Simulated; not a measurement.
The structure below was handed to an optimiser as a first guess. C2H4AlN, drawn as C=C[N]=[AlH].

```xyz
8

N      0.8418    -0.9541     0.1916
C     -0.5800    -0.8022     0.3300
C     -1.2322     0.3299     0.0572
Al     2.0318     0.2114    -0.3334
H     -1.1513    -1.6543     0.6747
H     -0.7231     1.2178    -0.2907
H     -2.3061     0.3737     0.1842
H      3.1190     1.2778    -0.8136
```
Charge 0, spin multiplicity 1.

The numbers are results of PBE/def2-TZVP, restricted as run, not measurements.

After 13 energy evaluations the energy has fallen by 49.9 kJ/mol and the intended bonds are there. The end point (Cs): first-order saddle, 123i cm⁻¹. The lowest imaginary mode moves mainly H8, H5. The symmetry of the start probably held the run here.
Displaced along the imaginary mode, the structure relaxes by a further 1.31 kJ/mol and now the bonds are those of the previous point (now against before: sorted bond angles differing by up to 11°). The end point (C1): minimum.

Final geometry:
```xyz
8

N      0.7467    -0.2171    -0.1743
C     -0.5049    -0.5061     0.2438
C     -1.5952     0.2906     0.1153
Al     2.3463     0.2326    -0.2004
H     -0.6514    -1.5026     0.6928
H     -1.5168     1.2926    -0.3095
H     -2.5768    -0.0655     0.4266
H      3.7371     0.4397    -0.9075
```

Another start of this set ends 75.3 kJ/mol lower at this level (bonds 2 Al–C, 1 Al–H, 1 Al–N, 1 C–C, 3 C–H, 1 C–N; C1). Bonds are judged by distance (1.2 times the sum of covalent radii, 1.32 for bridging hydrogen, 1.5 where pieces are held stiffly; atoms across a flat four-ring of two O, N, S or halogen bridges, and doubly bridged s-block atoms, are not joined).
